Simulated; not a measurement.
Po, 84 electrons, occupied as [Xe] 4f14 5d9 6s2 6p5 (not the ground configuration).

Calculated with a radial shooting solver on a logarithmic mesh with Libxc functionals: Dirac Kohn-Sham, PBE, spin-unpolarised, spherical densities, finite nucleus; open shells fill j = l - 1/2 first; Fermi nuclear charge, rms radius 5.5628 fm.

Energy parts (eV):
| part | energy |
|---|---|
| total | -605164.79 |
| kinetic | 710104.13 |
| electron-nucleus | -1535768.57 |
| Hartree | 231565.74 |
| exchange-correlation | -11066.09 |

Orbitals (lengths in bohr, moments of r in powers of bohr; <r^-3> diverges for s and p1/2; r(max) is where P^2 peaks):
orbital  occ.  eigenvalue (eV)  <r^-3>      <r>    r(max)
1s1/2       2        -93040.69       -  0.01554  0.009480
2s1/2       2        -16783.03       -  0.06468   0.05549
2p1/2       2        -16140.90       -  0.05291   0.04041
2p3/2       4        -13684.83   25470  0.06208   0.04836
3s1/2       2        -4077.179       -   0.1681    0.1562
3p1/2       2        -3784.748       -   0.1587    0.1453
3p3/2       4        -3232.933    6077   0.1754    0.1612
3d3/2       4        -2752.281    1070   0.1521    0.1250
3d5/2       6        -2635.737   863.6   0.1571    0.1293
4s1/2       2        -952.5043       -   0.3700    0.3501
4p1/2       2        -824.3854       -   0.3704    0.3472
4p3/2       4        -687.4774    1516   0.4052    0.3793
4d3/2       4        -478.7077   244.1   0.4079    0.3696
4d5/2       6        -453.1544   192.3   0.4189    0.3793
4f5/2       6        -181.6410   43.55   0.4259    0.3325
4f7/2       8        -175.6589   41.17   0.4319    0.3369
5s1/2       2        -176.4506       -   0.8083    0.7537
5p1/2       2        -131.1490       -   0.8563    0.7860
5p3/2       4        -103.7376   300.5   0.9417    0.8603
5d3/2       4         -39.3185   34.93    1.134    0.9752
5d5/2       5         -35.7424   26.96    1.171     1.003
6s1/2       2         -18.4917       -    2.003     1.758
6p1/2       2          -8.5233       -    2.429     2.032
6p3/2       3          -5.7538   28.26    2.804     2.304

The highest occupied level is 6p3/2 at -5.754 eV. The electron density at the nucleus is 3.216e+06 e/bohr^3.

Cost: the run behind this took 0.27 s (wall time) on one thread (processor not recorded).
